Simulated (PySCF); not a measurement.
C3H7O, charge -1, singlet, at a GFN2-xTB geometry (a state made from the parent by changing its charge) (in this run its highest filled SCF level lies above zero, so its values depend strongly on the basis, on diffuse functions most of all); CCSD(T)/STO-3G (PySCF).

The PySCF input:
```python
from pyscf import gto, scf, cc

mol = gto.M(
    atom='''
C    -1.127565   -0.862546   -0.007794
C    -0.074374    0.295099   -0.236545
C     1.339935   -0.412867   -0.222631
O    -0.186799    1.301155    0.577998
H    -0.989412   -1.287286    0.986281
H    -1.026489   -1.655066   -0.754212
H    -2.133172   -0.447923   -0.065371
H    -0.223500    0.578761   -1.355591
H     1.527671   -0.828570    0.767128
H     1.399438   -1.212963   -0.965429
H     2.111883    0.325699   -0.434973
''',
    basis='sto-3g',
    charge=-1,
    spin=0,
    verbose=4,
)

mf = scf.RHF(mol)
mf.kernel()

mycc = cc.CCSD(mf, frozen=4)
mycc.kernel()
et = mycc.ccsd_t()
print('E(CCSD(T)) = %.10f' % (mycc.e_tot + et))
```

Output, abridged:

```
PySCF version 2.14.0

[INPUT] verbose = 4
[INPUT] num. atoms = 11
[INPUT] num. electrons = 34
[INPUT] charge = -1
[INPUT] spin (= nelec alpha-beta = 2S) = 0
[INPUT] symmetry False subgroup None
[INPUT] Mole.unit = angstrom
[INPUT] Symbol           X                Y                Z      unit          X                Y                Z       unit  Magmom
[...]
nuclear repulsion = 125.542220145702
number of shells = 19
number of NR pGTOs = 81
number of NR cGTOs = 27
basis = sto-3g
ecp = {}

******** <class 'pyscf.scf.hf.RHF'> ********
method = RHF
initial guess = minao
damping factor = 0
level_shift factor = 0
DIIS = <class 'pyscf.scf.diis.CDIIS'>
diis_start_cycle = 1
diis_space = 8
diis_damp = 0
SCF conv_tol = 1e-09
SCF conv_tol_grad = None
SCF max_cycles = 50
direct_scf = True
direct_scf_tol = 1e-13
Set gradient conv threshold to 3.16228e-05
Initial guess from minao.
init E= -190.375522116313
[...]
cycle= 1 E= -189.72763871719  delta_E= 0.648  |g|= 0.599  |ddm|= 3.83
[...]
cycle= 2 E= -189.862688271238  delta_E= -0.135  |g|= 0.206  |ddm|= 1.32
[...]
cycle= 3 E= -189.876937807357  delta_E= -0.0142  |g|= 0.0541  |ddm|= 0.369
[...]
cycle= 4 E= -189.878166691988  delta_E= -0.00123  |g|= 0.0133  |ddm|= 0.0943
[...]
cycle= 5 E= -189.878296501475  delta_E= -0.00013  |g|= 0.00286  |ddm|= 0.0417
[...]
cycle= 6 E= -189.878302559805  delta_E= -6.06e-06  |g|= 0.000287  |ddm|= 0.0103
[...]
cycle= 7 E= -189.878302602609  delta_E= -4.28e-08  |g|= 6.81e-05  |ddm|= 0.000681
[...]
cycle= 8 E= -189.878302604927  delta_E= -2.32e-09  |g|= 9.96e-06  |ddm|= 0.000154
[...]
cycle= 9 E= -189.878302605002  delta_E= -7.58e-11  |g|= 1.63e-06  |ddm|= 3.61e-05
[...]
Extra cycle  E= -189.878302605004  delta_E= -1.65e-12  |g|= 6.96e-07  |ddm|= 3.73e-06
converged SCF energy = -189.878302605004

******** <class 'pyscf.cc.ccsd.CCSD'> ********
CC2 = 0
CCSD nocc = 13, nmo = 23
frozen orbitals 4
max_cycle = 50
direct = 0
conv_tol = 1e-07
conv_tol_normt = 1e-05
diis_space = 6
diis_start_cycle = 0
diis_start_energy_diff = 1e+09
Init t2, MP2 energy = -190.066480983342  E_corr(MP2) -0.188178378338347
Init E_corr(CCSD) = -0.188178378338577
cycle = 1  E_corr(CCSD) = -0.222212479212588  dE = -0.0340341009  norm(t1,t2) = 0.0695731
cycle = 2  E_corr(CCSD) = -0.236750507412  dE = -0.0145380282  norm(t1,t2) = 0.0226193
cycle = 3  E_corr(CCSD) = -0.240189270586763  dE = -0.00343876317  norm(t1,t2) = 0.0121215
cycle = 4  E_corr(CCSD) = -0.243729364572637  dE = -0.00354009399  norm(t1,t2) = 0.00478934
cycle = 5  E_corr(CCSD) = -0.243596812477177  dE = 0.000132552095  norm(t1,t2) = 0.00113721
cycle = 6  E_corr(CCSD) = -0.243569828313603  dE = 2.69841636e-05  norm(t1,t2) = 0.000384855
cycle = 7  E_corr(CCSD) = -0.243560691282853  dE = 9.13703075e-06  norm(t1,t2) = 9.28921e-05
cycle = 8  E_corr(CCSD) = -0.243557461128788  dE = 3.23015407e-06  norm(t1,t2) = 3.12339e-05
cycle = 9  E_corr(CCSD) = -0.243556736976119  dE = 7.24152668e-07  norm(t1,t2) = 1.15188e-05
cycle = 10  E_corr(CCSD) = -0.243556894329551  dE = -1.57353432e-07  norm(t1,t2) = 2.90548e-06
cycle = 11  E_corr(CCSD) = -0.243556822590083  dE = 7.17394681e-08  norm(t1,t2) = 9.56771e-07
CCSD converged
E(CCSD) = -190.1218594275941  E_corr = -0.2435568225900829
CCSD(T) correction = -0.00505505724406526
E(CCSD(T)) = -190.1269144848
```
